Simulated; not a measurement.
`N=C(N)Br` + H₂ → `N=CBr` + NH₃ at 700 K and 1 bar (hydrogenolysis of a C–N bond).

Program: an electronic-structure code. Geometries: PBE0-D4/def2-TZVP. ΔE: electronic, gas phase. CCSD(T)/CBS is the MP2 limit (def2-TZVPP, def2-QZVPP) plus CCSD(T) − MP2 in def2-TZVPP, frozen cores. This one scheme is used for every species. For Br outer-core shells are correlated without core-valence functions, which leaves a few kJ/mol of doubt a bond. Scalar relativity is left out up to krypton. One conformer a species, not always the lowest.

```csv
species,CCSD(T)/CBS energy (Eh),H − E (kJ/mol),S (J/(mol·K))
`N=C(N)Br`,-2722.56390,179.3,379.0
H₂,-1.17544,46.8,155.3
`N=CBr`,-2667.24523,118.6,324.9
NH₃,-56.50880,116.9,226.5
```

H − E and S are ideal-gas, rigid-rotor, harmonic terms from PBE0-D4/def2-TZVP, for one conformer and one mirror image of each species. For small species the MP2-based limit differs from directly extrapolated CCSD(T) by up to some mEh (0.8 for H₂); such offsets cancel only in part. 1 Eh = 2625.50 kJ/mol, R = 8.31446 J/(mol·K).

Q: By hand: ΔE, ΔH, ΔS and ΔG.

A: ΔE = (-2667.24523) + (-56.50880) − (-2722.56390) − (-1.17544) = -0.01469 Eh = -38.6 kJ/mol. Δ(H − E) = 118.6 + 116.9 − 179.3 − 46.8 = 9.4, so ΔH = -29.2 kJ/mol. ΔS = 324.9 + 226.5 − 379.0 − 155.3 = 17.1 J/(mol·K). ΔG = -29.2 − 700 × (17.1)/1000 = -41.2 kJ/mol.

Q: By hand: the equilibrium constant, and the temperature at which ΔG would vanish if ΔH and ΔS stayed fixed.

A: log₁₀ K = −ΔG/(RT ln 10) = 3.1. ΔH and −TΔS have one sign here, so there is no such temperature.

TΔS isn't small against ΔH here. A doubt of 5 kJ/mol in ΔE shifts log₁₀ K by 0.4 here. Other conformers and mirror images would add mixing entropy, several J/(mol·K) or more a flexible species. These are equilibria of isolated gas molecules and say nothing of rates. Largest T1 diagnostic: 0.011 (customary marks: 0.02 for closed shells, 0.045 for open ones).

Wall-clock times of runs on species here (2 to 7 atoms): PBE0-D4/def2-TZVPP single point (4 runs), 0.05 to 1.8 s each; PBE0-D4/def2-TZVP relaxation (4 runs), 0.15 to 15 s each; MP2/def2-QZVPP single point (2 runs), 8.5 to 9 s each; PBE0-D4/def2-TZVP vibrational analysis (4 runs), 0.15 to 52 s each. They ran on 2 to 4 threads of AMD EPYC 7R13 or Arm Neoverse V2 (where recorded). Some hosts were shared, so the times are rough. The program was a development build.
